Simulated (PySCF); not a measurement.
Lowest empty level (eV) of eight silicon and germanium compounds: PBE beside PBE0, computed with PySCF for isolated molecules in the bases named; differences from unrounded values. The eight are the first of their class met in an unordered collection, after screening for sound electronic states; none was chosen by its value. Each molecule has one DFT geometry for both levels.

```tsv
molecule	basis	PBE0	PBE	difference
C2H5ClF2Si, SMILES CC(F)(F)[SiH2]Cl	def2-TZVP	-0.11	-1.02	-0.92
C₃H₄F₂Si, SMILES [SiH3]C(C#C)(F)F	def2-TZVP	-0.37	-1.34	-0.97
CH₉ClOSi₃, SMILES [SiH3][Si@@H](OC)[SiH2]Cl	def2-TZVP	-1.14	(withheld)	(withheld)
Cl2H5NSi2, SMILES N[SiH2][SiH](Cl)Cl	def2-TZVP	-0.81	-1.64	-0.83
AsFH4O2Si, SMILES O[Si](O)(F)[AsH2]	def2-TZVP	0.18	-0.68	-0.86
C5H12Si, SMILES [SiH3]/C=C\CCC	def2-TZVP	-0.57	(withheld)	(withheld)
C2H11NSi3, SMILES C1N([SiH3])[C@H]([SiH3])[SiH2]1	def2-TZVP	-0.30	(withheld)	(withheld)
C4H5FSi, SMILES C#C/C(F)=C/[SiH3]	def2-TZVP	-1.61	-2.46	-0.85
```

Q: Some entries are withheld; supply them. (An estimate is asked for; the answer gives what the named calculation found.)

A: 
- C5H12Si, SMILES [SiH3]/C=C\CCC, PBE: -1.53
- C5H12Si, SMILES [SiH3]/C=C\CCC, difference: -0.96
- C2H11NSi3, SMILES C1N([SiH3])[C@H]([SiH3])[SiH2]1, PBE: -1.14
- C2H11NSi3, SMILES C1N([SiH3])[C@H]([SiH3])[SiH2]1, difference: -0.84
- CH₉ClOSi₃, SMILES [SiH3][Si@@H](OC)[SiH2]Cl, PBE: -1.98
- CH₉ClOSi₃, SMILES [SiH3][Si@@H](OC)[SiH2]Cl, difference: -0.84

PBE lies below PBE0 in 8 and above it in 0 of the eight; the mean signed difference is -0.88 and the largest -0.97 eV.
